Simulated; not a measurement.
All-electron atom: In+ in [Kr] 4d10 5s2.

Calculated with a radial shooting solver on a logarithmic mesh with Libxc functionals: scalar-relativistic Kohn-Sham, RPBE, spin-unpolarised, spherical densities, point nucleus.

Energy parts (eV):
part                       energy
total                 -160050.973
kinetic                166826.600
electron-nucleus      -386632.555
Hartree                 64099.560
exchange-correlation    -4344.578

Orbitals (lengths in bohr, moments of r in powers of bohr; <r^-3> diverges for s and p1/2; r(max) is where P^2 peaks):
| orbital | occ. | eigenvalue (eV) | <r^-3> | <r> | r(max) |
|---|---|---|---|---|---|
| 1s | 2 | -27763.41 | - | 0.02971 | 0.01922 |
| 2s | 2 | -4163.327 | - | 0.1285 | 0.1086 |
| 2p | 6 | -3737.031 | 4373 | 0.1122 | 0.08693 |
| 3s | 2 | -796.1064 | - | 0.3485 | 0.3155 |
| 3p | 6 | -656.5348 | 800.7 | 0.3471 | 0.3088 |
| 3d | 10 | -440.0774 | 109.9 | 0.3243 | 0.2583 |
| 4s | 2 | -127.1020 | - | 0.8483 | 0.7700 |
| 4p | 6 | -85.5707 | 139.5 | 0.9221 | 0.8164 |
| 4d | 10 | -26.0308 | 12.34 | 1.177 | 0.9315 |
| 5s | 2 | -14.7761 | - | 2.490 | 2.111 |

The highest occupied level is 5s at -14.776 eV. For comparison, the ionisation energy in NIST's Atomic Spectra Database is 18.870 eV (measured). In exact Kohn-Sham theory the highest level is minus the ionisation energy, but local and semilocal functionals leave it too shallow, through self-interaction and a potential that decays too fast; potentials with the right tail come closer. Summed over all electrons, <r^2> = 40.70 bohr^2, which gives a Langevin (diamagnetic) susceptibility term of -32.2 x 10^-6 cm^3/mol. The density falls to 0.001 e/bohr^3 at r = 4.00 bohr.

Cost: the run behind this took 0.13 s of wall time on one thread (processor not recorded).
